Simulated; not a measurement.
An input meant for BiH2(OMe) (CH5BiO) (charge 0, singlet; with a point charge).

Input and output for BiH2(OMe) (CH5BiO).

```yaml
crystal:
  periodic: [false, false, false]
  atoms:
    - {symbol: Bi, position_ang: [0.883474, 1.420041, 0.417935]}
    - {symbol: H, position_ang: [2.339767, 1.365334, -0.632572]}
    - {symbol: H, position_ang: [0.167905, 2.648215, -0.684421]}
    - {symbol: O, position_ang: [-0.014792, -0.174700, -0.594656]}
    - {symbol: C, position_ang: [-0.696052, -1.107958, 0.218426]}
    - {symbol: H, position_ang: [-0.037479, -1.608898, 0.944345]}
    - {symbol: H, position_ang: [-1.106385, -1.877961, -0.442763]}
    - {symbol: H, position_ang: [-1.536439, -0.664072, 0.773715]}
basis:
  gaussian: {orbitals: def2-mTZVPP, fitting: {mean_field: cc-pVTZ-jkfit}, point_charges: [{charge: 1.00, position_ang: [7.099, -0.904, -0.494]}]}
hamiltonian: {xc: {name: PBEsol}}
```

```sh
$ dft run in.yaml --threads 4 --pin off --events-out ev --progress --plain --max-ram 3916MiB
```

It prints (some lines left out):

```
Functional definition: PBEsol
Error: [file] the basis set cc-pVTZ-JKFIT has no functions for Bi
```

In the def2 sets Bi takes a core potential; there is no spin–orbit coupling.

Time and hardware: the run behind this (8 atoms in its input) lasted 0.1 s of wall time on 4 threads of Arm Neoverse V1. The host was shared, and the program was a development build.
